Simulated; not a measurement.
Results of a calculation; reference values are marked as such.
Species: Bh3+. Configuration: [Rn] 5f14 6d4.

Code: a radial shooting solver on a logarithmic mesh with Libxc functionals. Model: non-relativistic Kohn-Sham, LB94 model potential, spin-polarised, spherical densities, point nucleus; open shells are filled with parallel spins first (spin-orbit coupling, left out, can overturn this in heavy ions); relativity is left out, which matters for an element this heavy.

Energy parts (hartree):
part                   energy
kinetic            36790.5474
electron-nucleus  -87114.3818
Hartree            14144.2194
(The LB94 potential has no energy functional, so no total or exchange-correlation energy is given.)

Orbitals (lengths in bohr, moments of r in powers of bohr):
| orbital | occ. | eigenvalue (hartree) | <r^4> | <r^2> | <1/r> | <r> |
|---|---|---|---|---|---|---|
| 1s up | 1 | -5063.101 | 1.776e-07 | 0.0002658 | 106.5 | 0.01411 |
| 1s down | 1 | -5063.101 | 1.776e-07 | 0.0002658 | 106.5 | 0.01411 |
| 2s up | 1 | -907.2124 | 0.00002710 | 0.004034 | 25.42 | 0.05871 |
| 2s down | 1 | -907.2094 | 0.00002710 | 0.004034 | 25.42 | 0.05871 |
| 2p up | 3 | -882.5632 | 0.00001663 | 0.002948 | 25.49 | 0.04940 |
| 2p down | 3 | -882.5616 | 0.00001663 | 0.002948 | 25.49 | 0.04940 |
| 3s up | 1 | -241.6010 | 0.0008303 | 0.02374 | 10.15 | 0.1444 |
| 3s down | 1 | -241.5998 | 0.0008303 | 0.02374 | 10.15 | 0.1444 |
| 3p up | 3 | -229.0304 | 0.0007087 | 0.02149 | 10.13 | 0.1364 |
| 3p down | 3 | -229.0287 | 0.0007087 | 0.02149 | 10.13 | 0.1364 |
| 3d up | 5 | -205.4364 | 0.0004378 | 0.01602 | 10.10 | 0.1175 |
| 3d down | 5 | -205.4330 | 0.0004378 | 0.01602 | 10.10 | 0.1175 |
| 4s up | 1 | -67.25718 | 0.01437 | 0.1013 | 4.728 | 0.3004 |
| 4s down | 1 | -67.25513 | 0.01437 | 0.1013 | 4.727 | 0.3004 |
| 4p up | 3 | -61.11316 | 0.01430 | 0.1001 | 4.664 | 0.2975 |
| 4p down | 3 | -61.11076 | 0.01430 | 0.1001 | 4.664 | 0.2975 |
| 4d up | 5 | -49.55406 | 0.01372 | 0.09568 | 4.540 | 0.2891 |
| 4d down | 5 | -49.55112 | 0.01372 | 0.09568 | 4.540 | 0.2891 |
| 4f up | 7 | -33.29695 | 0.01145 | 0.08270 | 4.357 | 0.2681 |
| 4f down | 7 | -33.29429 | 0.01144 | 0.08270 | 4.357 | 0.2681 |
| 5s up | 1 | -16.42668 | 0.2176 | 0.3962 | 2.298 | 0.5959 |
| 5s down | 1 | -16.41829 | 0.2180 | 0.3965 | 2.298 | 0.5961 |
| 5p up | 3 | -13.82039 | 0.2487 | 0.4203 | 2.214 | 0.6125 |
| 5p down | 3 | -13.81313 | 0.2494 | 0.4208 | 2.213 | 0.6128 |
| 5d up | 5 | -9.11854 | 0.3444 | 0.4840 | 2.031 | 0.6541 |
| 5d down | 5 | -9.11454 | 0.3459 | 0.4850 | 2.029 | 0.6547 |
| 5f up | 7 | -3.25877 | 0.8800 | 0.7156 | 1.656 | 0.7828 |
| 5f down | 7 | -3.26292 | 0.8842 | 0.7180 | 1.652 | 0.7842 |
| 6s up | 1 | -3.47650 | 4.870 | 1.850 | 1.010 | 1.288 |
| 6s down | 1 | -3.49289 | 4.797 | 1.837 | 1.014 | 1.284 |
| 6p up | 3 | -2.67240 | 7.330 | 2.242 | 0.9121 | 1.415 |
| 6p down | 3 | -2.68361 | 7.188 | 2.221 | 0.9172 | 1.408 |
| 6d up | 4 | -1.46731 | 22.98 | 3.853 | 0.6858 | 1.844 |
| 6d down | 0 | -1.46564 | 22.67 | 3.818 | 0.6914 | 1.834 |

The highest occupied level is 6d up at -39.927 eV. The spin density at the nucleus is -0.972 e/bohr^3 (1s 0.034, 2s -0.300, 3s 0.075, 4s 0.392, 5s 0.437, 6s -1.609). For comparison, the ionisation energy in NIST's Atomic Spectra Database is 37.3 eV (semi-empirical). In exact Kohn-Sham theory the highest level is minus the ionisation energy, but local and semilocal functionals leave it too shallow, through self-interaction and a potential that decays too fast; potentials with the right tail come closer. The density falls to 0.001 e/bohr^3 at r = 3.56 bohr. Spin moment in Bohr magnetons: 4. The electron density at the nucleus is 8.889e+05 e/bohr^3.

Time and hardware: the calculation behind this took 0.2 s of wall time on one thread (processor not recorded).
